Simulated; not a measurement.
Consider the ligand exchange at a P–O bond: `C[SiH2]OP` + `NCS` → `NCSP` + `C[SiH2]O`.

Calculated with an electronic-structure code (gas phase, PBE0-D4/def2-TZVP geometries, no zero-point term in ΔE). CCSD(T)/CBS adds triple-zeta CCSD(T) − MP2 to the extrapolated MP2 energy (def2 sets, frozen cores). This one scheme is used for every species. DFT in def2-TZVPP. B3LYP here is the variant with VWN-RPA as its local correlation; programs differ in this. Each species was taken in one conformer, which may not be the lowest.

```csv
level,ΔE (kJ/mol),difference from CCSD(T)/CBS
r2SCAN-D4,-47.4,-9.6
B3LYP-D4,-36.7,1.1
ωB97X-V,-33.2,4.6
PBE,-52.3,-14.5
CCSD(T)/def2-TZVPP,-34.6,3.2
HF/def2-QZVPP,-12.1,25.7
MP2/def2-QZVPP,-42.1,-4.3
SCS-MP2/def2-QZVPP,-33.1,4.7
HF/CBS(def2),-11.8,26.0
MP2/CBS(def2),-44.4,-6.6
CCSD(T)/CBS,-37.8,0
```

Largest T1 diagnostic among the species: 0.012.

In def2-TZVPP, CCSD(T) changes the Hartree–Fock value by −19.9 kJ/mol (the triples alone add −4.9 kJ/mol) and MP2 changes it by −26.4 kJ/mol. From PBE to PBE0 (25 % exact exchange), in def2-TZVPP and without D4, ΔE moves by +5.3 kJ/mol.

CCSD(T)/CBS has its own doubt, a few kJ/mol and more with outer-core shells, so smaller differences from it don't rank the levels.

Wall times of runs on species here (8 to 11 atoms): PBE0-D4/def2-TZVPP single point (4 runs), 1.8 to 4.5 s each on 2 to 4 threads; PBE0-D4/def2-TZVP vibrational analysis (3 runs), 53 s to 3.3 min each on 2 threads. They ran on Arm Neoverse V1 or Arm Neoverse V2 (where recorded). Some hosts were shared with other jobs. The program was a development build.
